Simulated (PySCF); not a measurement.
Species: VI2(OMe)2, C2H6I2O2V (doublet state).
Bonds: V1–I2, V1–I3, V1–O4, V1–O9, O4–C5, O9–C10. Hydrogens: H6, H7, H8 on C5; H11, H12, H13 on C10.

Theory: PySCF, PBE0-D3(BJ)/def2-SVP geometry optimisation, gas phase, def2 core potentials past Kr.

Problem. Give the optimised bond lengths and angles.

Solution. 
```json
{"bond": "V1–I2, V1–I3", "length (Å)": "2.545"}
{"bond": "V1–O4, V1–O9", "length (Å)": "1.710"}
{"bond": "O4–C5, O9–C10", "length (Å)": "1.403"}
{"bond": "C5–H6 and 5 like bonds", "length (Å)": "1.102"}
```

Bonds in one row agree within 0.01 Å and their mean is given. A selection of angles:
```json
{"angle": "I2–V1–I3", "degrees": "104.5"}
{"angle": "I2–V1–O4", "degrees": "108.9"}
{"angle": "O4–V1–O9", "degrees": "116.0"}
{"angle": "V1–O4–C5", "degrees": "136.8"}
{"angle": "O4–C5–H6", "degrees": "110.4"}
{"angle": "H6–C5–H7", "degrees": "109.2"}
```

Torsions: I2–V1–O4–C5 57° (synclinal); I2–V1–O9–C10 -58° (synclinal).

V1 (vanadium bonded to 2 I and 2 O) is distorted tetrahedral (angles from 104.5° to 116.0°).

Not checked by PBE0-D3(BJ)/def2-SVP frequencies. ⟨S²⟩ = 0.766 (exact for a doublet: 0.75).

Neither the SCF state along the optimisation nor the shape of the open-shell metal species was proved the lowest: other solutions of the same spin, or a structure of lower symmetry, can lie below.

Time and hardware: the PBE0-D3(BJ)/def2-SVP geometry optimisation behind this (13 atoms in its input) took 15 min of wall time on one thread (processor not recorded).
